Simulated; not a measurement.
Program: an electronic-structure code.

The input (input.yaml):

```yaml
crystal:
  lattice:
    - [7.67918, 0.0, 0.0]
    - [3.83959, 6.650365, 0.0]
    - [0.0, 0.0, 17.868765]
  atoms:
    - { symbol: H, position: [0.1666667, 0.1666667, 0.0559636] }
    - { symbol: H, position: [0.6666667, 0.1666667, 0.0559636] }
    - { symbol: H, position: [0.1666667, 0.6666667, 0.0559636] }
    - { symbol: H, position: [0.6666667, 0.6666667, 0.0559636] }
    - { symbol: Si, position: [0.1666667, 0.1666667, 0.1399089] }
    - { symbol: Si, position: [0.6666667, 0.1666667, 0.1399089] }
    - { symbol: Si, position: [0.1666667, 0.6666667, 0.1399089] }
    - { symbol: Si, position: [0.6666667, 0.6666667, 0.1399089] }
    - { symbol: Si, position: [-0.16662553, 0.33324469, 0.18274372] }
    - { symbol: Si, position: [0.33331577, 0.33333759, 0.1830251] }
    - { symbol: Si, position: [-0.16661139, 0.83339734, 0.18279857] }
    - { symbol: Si, position: [0.33327901, 0.83336026, 0.18266164] }
    - { symbol: Si, position: [-0.16753045, 0.33519092, 0.31473232] }
    - { symbol: Si, position: [0.3333139, 0.33335091, 0.31499702] }
    - { symbol: Si, position: [-0.16743194, 0.83251725, 0.31482844] }
    - { symbol: Si, position: [0.33537901, 0.8323684, 0.31459271] }
    - { symbol: Si, position: [0.00040757, 1.382e-05, 0.35587925] }
    - { symbol: Si, position: [0.49975006, 0.00057536, 0.3583963] }
    - { symbol: Si, position: [0.00057775, 0.49975144, 0.35844011] }
    - { symbol: Si, position: [0.49970458, 0.49975351, 0.35835848] }
    - { symbol: H, position: [0.50009213, -0.00089826, 0.44239525] }
    - { symbol: H, position: [-0.00077054, 0.50023665, 0.44244] }
    - { symbol: H, position: [0.50016722, 0.50070675, 0.44235825] }
    - { symbol: Cl, position: [0.00212, -0.00019955, 0.47358218] }
basis:
  ecutwfc: 420.0
kpoints:
  mp_grid: { grid: [2, 2, 1] }
hamiltonian:
  xc: pbe
  pseudopotentials: { kind: paw, paw: { folder: soft_1 } }
scf:
  occupations: { method: fermi_dirac, width: 0.02 }
  lower_state_search: "off"
  max_iter: 81
neb:
  images: 5
  f_tol: 0.03
  initial_path: idpp
  max_iterations: 8
  spring: 1.0
  constraints: [{ sites: [0, 1, 2, 3, 4, 5, 6, 7] }]
  final_atoms:
    - { symbol: H, position: [0.1666667, 0.1666667, 0.0559636] }
    - { symbol: H, position: [0.6666667, 0.1666667, 0.0559636] }
    - { symbol: H, position: [0.1666667, 0.6666667, 0.0559636] }
    - { symbol: H, position: [0.6666667, 0.6666667, 0.0559636] }
    - { symbol: Si, position: [0.1666667, 0.1666667, 0.1399089] }
    - { symbol: Si, position: [0.6666667, 0.1666667, 0.1399089] }
    - { symbol: Si, position: [0.1666667, 0.6666667, 0.1399089] }
    - { symbol: Si, position: [0.6666667, 0.6666667, 0.1399089] }
    - { symbol: Si, position: [-0.16662553, 0.33324469, 0.18274372] }
    - { symbol: Si, position: [0.33331577, 0.33333759, 0.1830251] }
    - { symbol: Si, position: [-0.16661139, 0.83339734, 0.18279857] }
    - { symbol: Si, position: [0.33327901, 0.83336026, 0.18266164] }
    - { symbol: Si, position: [-0.16753045, 0.33519092, 0.31473232] }
    - { symbol: Si, position: [0.3333139, 0.33335091, 0.31499702] }
    - { symbol: Si, position: [-0.16743194, 0.83251725, 0.31482844] }
    - { symbol: Si, position: [0.33537901, 0.8323684, 0.31459271] }
    - { symbol: Si, position: [0.00040757, 1.382e-05, 0.35587925] }
    - { symbol: Si, position: [0.49975006, 0.00057536, 0.3583963] }
    - { symbol: Si, position: [0.00057775, 0.49975144, 0.35844011] }
    - { symbol: Si, position: [0.49970458, 0.49975351, 0.35835848] }
    - { symbol: H, position: [0.50009213, -0.00089826, 0.44239525] }
    - { symbol: H, position: [-0.00077054, 0.50023665, 0.44244] }
    - { symbol: H, position: [0.50016722, 0.50070675, 0.44235825] }
    - { symbol: Cl, position: [0.00212, -0.00019955, 0.47358218] }
  order_check: false
```

Run as:

```bash
$ dft run input.yaml --threads 1 --pin off --max-ram 3072MiB --backend cpu --events-out ev --progress --plain --runs-dir out
```

Question: What does the program answer?

Answer: The input was rejected before any iteration.

```
Error: invalid value for `neb.final_atoms`: is identical to crystal.atoms — the two endpoints must differ for a path to exist
```

Cost: the PBE path search behind this (24 atoms in its input) lasted 0.03 s of wall time on one thread of Intel Xeon 6975P-C (Granite Rapids). The host was shared, so the time is rough. The program was a development build.
